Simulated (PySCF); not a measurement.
## Bonding in `C=C=C=C/C=C\Cl`

C₆H₅Cl.
SMILES with atom numbers: `[CH2:1]=[C:2]=[C:3]=[CH:4]/[CH:5]=[CH:6]\[Cl:7]` (hydrogens: H8, H9 on C1; H10 on C4; H11 on C5; H12 on C6)

Cartesian coordinates in Å at the GFN2-xTB level; atoms count from 1:
```xyz
12
C6H5Cl angstrom
C      3.286   -0.285   -0.306
C      2.023   -0.159    0.021
C      0.820   -0.041    0.354
C     -0.453    0.080    0.697
C     -1.523    0.093   -0.257
C     -2.820    0.217    0.040
Cl    -3.424    0.379    1.641
H      3.596   -0.383   -1.334
H      4.060   -0.296    0.445
H     -0.716    0.175    1.743
H     -1.252   -0.004   -1.299
H     -3.594    0.223   -0.712
```

Bond orders from the PBE0/pcSseg-1 density (PySCF). One conformer (not necessarily the lowest) at the GFN2-xTB geometry, without solvent, vibrations or thermal averaging.

Task: How far do the computed orders between heavy atoms stray from the drawn ones?

Result: The largest departure is 0.287, at C2–C3 (drawn double, 1.713). Drawn single, order above 1.12: C4–C5 (1.164).

Task: Give the Mayer order of every bond, beside its length.

Result: 
| bond | drawn as | length (Å) | Mayer order |
| --- | --- | --- | --- |
| C1–C2 | double | 1.311 | 2.010 |
| C2–C3 | double | 1.254 | 1.713 |
| C3–C4 | double | 1.324 | 1.735 |
| C4–C5 | single | 1.433 | 1.164 |
| C5–C6 | double | 1.337 | 1.777 |
| C6–Cl7 | single | 1.719 | 1.051 |
| C1–H8 | single | 1.078 | 0.899 |
| C1–H9 | single | 1.078 | 0.903 |
| C4–H10 | single | 1.083 | 0.887 |
| C5–H11 | single | 1.081 | 0.955 |
| C6–H12 | single | 1.078 | 0.935 |

By pair of heavy elements: C–C: lowest C4–C5 (1.164, 1.433 Å), highest C1–C2 (2.010, 1.311 Å); in 4 of the 10 pairs the longer bond (by over 0.003 Å) has the higher order (by 0.02 or more).

Task: Sum the orders of all bonds at each heavy atom with more than one neighbour and set the sums beside the valence in the SMILES.

Result: C1 3.812 (drawn 4), C2 3.723 (drawn 4), C3 3.448 (drawn 4), C4 3.786 (drawn 4), C5 3.896 (drawn 4), C6 3.763 (drawn 4). Orders between atoms that aren't bonded are not in these sums.

Mayer orders depend on the basis set.

These values come from a run that also computed NMR shieldings. The run took 12 s of wall time on Arm Neoverse V2, one thread, on a shared host, and the process peaked at 0.71 GiB of memory.
